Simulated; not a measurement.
Problem. Isoelectronic series with 13 electrons, all held in the configuration [Ne] 3s2 3p1, which need not be the ground one along the series. All-electron calculation, Dirac Kohn-Sham, BLYP, spin-unpolarised, spherical densities, finite nucleus; open shells are shared between the two j in proportion to 2j + 1; Fermi nuclear charge, rms radius of each element as measured or else 0.836 A^(1/3) + 0.57 fm. Program: a radial shooting solver on a logarithmic mesh with Libxc functionals. Total energies (hartree) and orbital eigenvalues (eV) (* marks an orbital that is empty in some or all of the ions):

| ion | E (hartree) | 3d3/2* | 3p3/2 | 3p1/2 | 3s1/2 | 2p3/2 |
|---|---|---|---|---|---|---|
| Ac76+ | -18011.9405 | -9437.182 | -9701.683 | -10616.30 | -10834.05 | -22675.02 |
| Th77+ | -18487.0987 | -9687.969 | -9956.219 | -10923.30 | -11144.93 | -23249.76 |
| Pa78+ | -18971.8622 | -9942.303 | -10214.31 | -11236.52 | -11462.40 | -23832.05 |
| U79+ | -19464.6849 | -10200.22 | -10476.01 | -11556.03 | -11785.74 | -24422.04 |
| Np80+ | -19967.9702 | -10461.71 | -10741.28 | -11882.09 | -12116.18 | -25019.60 |
| Pu81+ | -20479.4260 | -10726.82 | -11010.20 | -12214.73 | -12452.62 | -25624.90 |
| Cm83+ | -21533.6815 | -11267.88 | -11558.89 | -12900.71 | -13147.14 | -26858.49 |
| Bk84+ | -22075.7564 | -11543.88 | -11838.73 | -13254.34 | -13504.94 | -27486.89 |
| Cf85+ | -22628.0595 | -11823.55 | -12122.24 | -13615.32 | -13869.96 | -28123.05 |
| Es86+ | -23191.2234 | -12106.89 | -12409.45 | -13983.87 | -14242.58 | -28766.98 |
| Fm87+ | -23765.1198 | -12393.94 | -12700.37 | -14360.17 | -14622.78 | -29418.72 |
| Md88+ | -24350.5499 | -12684.71 | -12995.01 | -14744.49 | -15011.04 | -30078.27 |
| No89+ | -24947.5917 | -12979.20 | -13293.40 | -15137.05 | -15407.44 | -30745.67 |
| Lr90+ | -25556.0623 | -13277.45 | -13595.56 | -15538.07 | -15811.94 | -31420.96 |
| Rf91+ | -26177.2964 | -13579.47 | -13901.48 | -15947.90 | -16225.31 | -32104.11 |

Estimate the row of Am82+.

Solution. E (hartree) -21001.2667; 3d3/2* -10995.54; 3p3/2 -11282.73; 3p1/2 -12554.21; 3s1/2 -12796.22; 2p3/2 -26237.86.

Time and hardware: 16 timed runs behind this needed 0.09 s of wall time each, on one thread (processor not recorded).
